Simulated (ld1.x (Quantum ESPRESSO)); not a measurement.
Configuration tests for manganese (Mn) (ultrasoft)

manganese (Mn), ultrasoft, made with ld1.x (Quantum ESPRESSO) 7.5 (PBE, scalar-relativistic). Core [Ne], reference 3s2 3p6 3d5 4s0 4p0 (charge +2). Waves: 3s (bound): rcut 1.25, rcutus 1.60 bohr; 4s (bound, empty): rcut 1.25, rcutus 1.60 bohr; 3p (bound): rcut 1.25, rcutus 1.50 bohr; 4p (bound, empty): rcut 1.25, rcutus 1.50 bohr; 3d (bound): rcut 0.70, rcutus 0.90 bohr; 3d channel at 1.15 Ry: rcut 0.70, rcutus 0.90 bohr. Local part: all-electron potential smoothed inside 1.30 bohr (lloc = -1). Core correction: Bessel-smoothed model core inside 0.45 bohr. Augmentation charge: built from norm-conserving waves at rcut, not smoothed further.

Energies are relative to the spin-unpolarised reference configuration 3s2 3p6 3d5 4s0 4p0; without spin polarisation the order of configurations can differ from experiment.

Its overlap operator is not positive definite in a basis up to 400 Ry (lowest eigenvalue s -0.01, p -0.24), so the file is unfit for use: the generalised eigenproblem breaks down once the basis is large enough, and its test numbers describe a broken file.

```
valence configuration  charge  ΔE all-electron (eV)  error AE − PS (meV)
  3s2 3p6 3d5 4s2 4p0       0               -24.015                -3122
  3s2 3p6 3d5 4s1 4p0      +1               -15.599                -2044
  3s2 3p6 3d4 4s0 4p0      +3                32.519                 -127
  3s2 3p6 3d6 4s0 4p0      +1               -17.202                  -32
  3s2 3p6 3d5 4s1 4p1       0               -20.158                -4830
  3s2 3p5 3d5 4s2 4p0      +1                37.965                -5534
3s2 3p6 3d5 4s1.5 4p0    +0.5               -20.654                -2688
```

Levels in the configuration 3s2 3p6 3d4 4s0 4p0:

```tsv
level	all-electron (eV)	pseudo (eV)
3s	-121.830	-122.283
3p	-90.292	-90.648
3d	-41.203	-41.519
```

These tests converged, but a pseudo level misses the all-electron one widely, so the file describes the atom poorly there or has found another state: 3s2 3p6 3d5 4s2 4p0: 3d by 1.8 eV (a node warning on the way); 3s2 3p6 3d4 4s0 4p0: empty 4s by 4.0 eV; 3s2 3p6 3d5 4s1 4p1: 3p by 5.0 eV (a node warning on the way); 3s2 3p5 3d5 4s2 4p0: 3d by 2.7 eV; 3s2 3p6 3d5 4s1.5 4p0: empty 4p by 2.9 eV.

The ghost test of this file was not conclusive.

Cost: the run behind this needed 1.9 s on one thread (processor not recorded).
